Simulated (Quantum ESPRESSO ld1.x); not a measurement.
Results of a calculation; reference values are marked as such.
Species: Po II. Configuration: [Hg] 6p2 7f1 (not the ground configuration).

Code: ld1.x of Quantum ESPRESSO 7.5. Model: Dirac Kohn-Sham, revPBE, spin-unpolarised, spherical densities, point nucleus; open shells fill j = l - 1/2 first.

Energy parts (hartree):
total: -22247.44
kinetic: 26151.57
electron-nucleus: -56472.13
Hartree: 8480.23
exchange-correlation: -407.11

Orbitals (lengths in bohr, moments of r in powers of bohr; r(90%) holds 90 % of the orbital's charge):
| orbital | occ. | eigenvalue (hartree) | <1/r> | r(90%) |
|---|---|---|---|---|
| 1s1/2 | 2 | -3422.53 | 105.4 | 0.0285 |
| 2s1/2 | 2 | -617.575 | 26.16 | 0.102 |
| 2p1/2 | 2 | -593.511 | 26.08 | 0.0887 |
| 2p3/2 | 4 | -503.221 | 20.52 | 0.101 |
| 3s1/2 | 2 | -150.285 | 9.581 | 0.248 |
| 3p1/2 | 2 | -139.430 | 9.484 | 0.239 |
| 3p3/2 | 4 | -119.143 | 8.026 | 0.263 |
| 3d3/2 | 4 | -101.479 | 7.927 | 0.237 |
| 3d5/2 | 6 | -97.1966 | 7.608 | 0.243 |
| 4s1/2 | 2 | -35.3804 | 4.077 | 0.530 |
| 4p1/2 | 2 | -30.6432 | 3.965 | 0.538 |
| 4p3/2 | 4 | -25.6108 | 3.462 | 0.587 |
| 4d3/2 | 4 | -17.9377 | 3.269 | 0.607 |
| 4d5/2 | 6 | -16.9989 | 3.157 | 0.623 |
| 4f5/2 | 6 | -7.02078 | 2.836 | 0.672 |
| 4f7/2 | 8 | -6.80111 | 2.794 | 0.682 |
| 5s1/2 | 2 | -6.85335 | 1.719 | 1.15 |
| 5p1/2 | 2 | -5.18824 | 1.599 | 1.23 |
| 5p3/2 | 4 | -4.19199 | 1.414 | 1.36 |
| 5d3/2 | 4 | -1.84950 | 1.146 | 1.71 |
| 5d5/2 | 6 | -1.72265 | 1.104 | 1.77 |
| 6s1/2 | 2 | -1.14343 | 0.6522 | 2.85 |
| 6p1/2 | 2 | -0.76673 | 0.5508 | 3.38 |
| 6p3/2 | 0 | -0.65171 | 0.4885 | 3.77 |
| 7f5/2 | 1 | -0.05389 | 0.07838 | 27.5 |
| 7f7/2 | 0 | -0.05376 | 0.07849 | 27.5 |

The highest occupied level is 7f5/2 at -1.466 eV. The configuration is held as typed, so some empty levels lie below it. The density falls to 0.001 e/bohr^3 at r = 3.96 bohr. Summed over all electrons, <r^2> = 495.3 bohr^2, which gives a Langevin (diamagnetic) susceptibility term of -392 x 10^-6 cm^3/mol.

Time and hardware: the calculation behind this took 1 s on one thread (processor not recorded).
